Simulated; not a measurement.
Values are calculated unless marked as measured or tabulated.
All-electron atom: Fm XLIX in [Kr] 4d10 4f6 (the NIST ground configuration).

Level of theory: Dirac Kohn-Sham, PBE, spin-unpolarised, spherical densities, finite nucleus; open shells fill j = l - 1/2 first; Fermi nuclear charge, rms radius 5.89 fm (estimated from 0.836 A^(1/3) + 0.57 fm) (a radial shooting solver on a logarithmic mesh with Libxc functionals).

Energy parts (eV):
total: -908917.57
kinetic: 1179995.44
electron-nucleus: -2287847.65
Hartree: 211750.20
exchange-correlation: -12815.55

Orbitals (lengths in bohr, moments of r in powers of bohr; r(90%) holds 90 % of the orbital's charge):
orbital  occ.  eigenvalue (eV)  r(90%)
1s1/2       2        -144301.9  0.0225
2s1/2       2        -29576.67  0.0789
2p1/2       2        -28719.54  0.0677
2p3/2       4        -22869.89  0.0828
3s1/2       2        -9215.632   0.191
3p1/2       2        -8817.879   0.183
3p3/2       4        -7426.500   0.210
3d3/2       4        -6805.361   0.187
3d5/2       6        -6537.184   0.194
4s1/2       2        -3846.811   0.384
4p1/2       2        -3662.652   0.382
4p3/2       4        -3243.038   0.426
4d3/2       4        -2956.317   0.420
4d5/2       6        -2877.390   0.432
4f5/2       6        -2519.619   0.403
4f7/2       0        -2495.608   0.408

The highest occupied level is 4f5/2 at -2519.6 eV. For comparison, the ionisation energy in NIST's Atomic Spectra Database is 2490 eV (theoretical). In exact Kohn-Sham theory the highest level is minus the ionisation energy, but local and semilocal functionals leave it too shallow, through self-interaction and a potential that decays too fast; potentials with the right tail come closer. The electron density at the nucleus is 1.215e+07 e/bohr^3. Summed over all electrons, <r^2> = 2.563 bohr^2, which gives a Langevin (diamagnetic) susceptibility term of -2.03 x 10^-6 cm^3/mol.

Beside tabulated values, note that spin-unpolarised runs miss the spin-polarisation part of the exchange energy of open shells.

Time and hardware: the run behind this took 0.12 s (wall time) on one thread (processor not recorded).
